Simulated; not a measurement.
Task: The mean radii <r> (bohr) of the occupied orbitals of an atom or ion are listed with their occupations. Method: scalar-relativistic Kohn-Sham, PBEsol, spin-polarised, spherical densities, finite nucleus; Fermi nuclear charge, rms radius of each element as measured or else 0.836 A^(1/3) + 0.57 fm; computed with a radial shooting solver on a logarithmic mesh with Libxc functionals.

orbital  occ.      <r>
1s          2  0.01505
2s          2  0.06327
2p          6  0.05801
3s          2   0.1632
3p          6   0.1660
3d         10   0.1506
4s          2   0.3568
4p          6   0.3818
4d         10   0.3988
4f         14   0.4072
5s          2   0.7688
5p          6   0.8706
5d         10    1.077
6s          2    1.863
6p          6    2.474

Name the element and its charge. Open shells, if any, are filled with parallel spins first.

Result: Z = 86, radon, charge 0: Rn in [Rn]. The 1s radius gives Z: for a bare nucleus <r> = (2 gamma + 1)/(2Z) with gamma = sqrt(1 - (Z/c)^2), 0.01487 bohr for Z = 86, and screening makes it slightly larger (0.01505 here). The occupations add up to 86, and the charge is Z minus that.

The calculation behind this took 0.53 s of wall time on one thread (processor not recorded).
